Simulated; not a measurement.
Molecule: TiO, net charge 0, triplet state. SMILES: [Ti]=[O]
Geometry from a B3LYP-D3(BJ)/def2-TZVP optimisation:
```xyz
2

Ti     0.0000     0.0000    -0.4300
O      0.0000     0.0000     1.1824
```
Charge 0, spin multiplicity 3.

Wanted: atomisation energy, in kcal/mol. Conventions: non-relativistic; spin-orbit terms left out; UHF or UKS for open shells; LANL2DZ with its own core potentials from Na on; atomisation electronic, to atoms run as triplets (at B3LYP/LANL2DZ the Ti atom is a spin-contaminated solution, with ⟨S²⟩ = 2.26 where a pure triplet has 2, so that level's result is not strictly to the pure triplet ground state). Ab initio and DFT rows: single points at B3LYP-D3(BJ) geometries.

```json
[
 {"species": "[O]=[Ti] (triplet)", "coefficient": "-1", "E at B3LYP/LANL2DZ, Eh": "-133.29465", "E at B3LYP/def2-TZVPD, Eh": "-924.71939"},
 {"species": "O atom", "coefficient": "+1", "E at B3LYP/LANL2DZ, Eh": "-75.08172", "E at B3LYP/def2-TZVPD, Eh": "-75.09698"},
 {"species": "Ti atom", "coefficient": "+1", "E at B3LYP/LANL2DZ, Eh": "-57.97029", "E at B3LYP/def2-TZVPD, Eh": "-849.36710"}
]
```

 1 Eh = 627.5095 kcal/mol.

Problem. Compute it at each level from the table.

Solution. 
- B3LYP/LANL2DZ: the sum of coefficient times E is 0.24264 Eh, or 152.26 kcal/mol. Result: 152.3 kcal/mol.
- B3LYP/def2-TZVPD: the sum of coefficient times E is 0.25531 Eh, or 160.21 kcal/mol. Result: 160.2 kcal/mol.
